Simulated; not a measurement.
Cl9HSi3Sn (`Cl[Si](Cl)(Cl)[SnH]([Si](Cl)(Cl)Cl)[Si](Cl)(Cl)Cl`). The species carries charge 0 and has multiplicity 1. Sn takes the def2 core potential.

```xyz
14

Cl    2.730    2.599   -0.638
Si    0.753    2.122   -0.807
Cl   -0.358    3.783   -0.397
Cl    0.385    1.553   -2.729
Sn    0.146    0.214    0.787
Si    1.527   -1.837    0.128
Cl    1.139   -2.329   -1.812
Cl    3.522   -1.451    0.314
Cl    1.057   -3.432    1.310
Si   -2.325   -0.351    0.438
Cl   -2.881   -1.913    1.627
Cl   -2.641   -0.871   -1.507
Cl   -3.501    1.257    0.881
H     0.446    0.655    2.404
```

Question: What are the harmonic wavenumbers in cm⁻¹ at PBE0-D4/def2-TZVP (finite differences of forces, unscaled)? (An estimate is asked.)

Answer: The calculation gave: 10i, 17, 17, 31, 31, 40, 75, 78, 78, 102, 102, 105, 140, 151, 151, 173, 174, 174, 188, 188, 189, 303, 313, 313, 484, 484, 523, 523, 541, 581, 592, 592, 597, 597, 604, 1949.

Wall times of runs on this molecule (14 atoms): PBE0-D4/def2-TZVP relaxation, 23 s; PBE0-D4/def2-TZVP vibrational analysis, 2.8 min. They ran on one NVIDIA H100 GPU, with 11 threads of AMD EPYC 7R13. The hosts were shared, so the times are rough. The program was a development build.
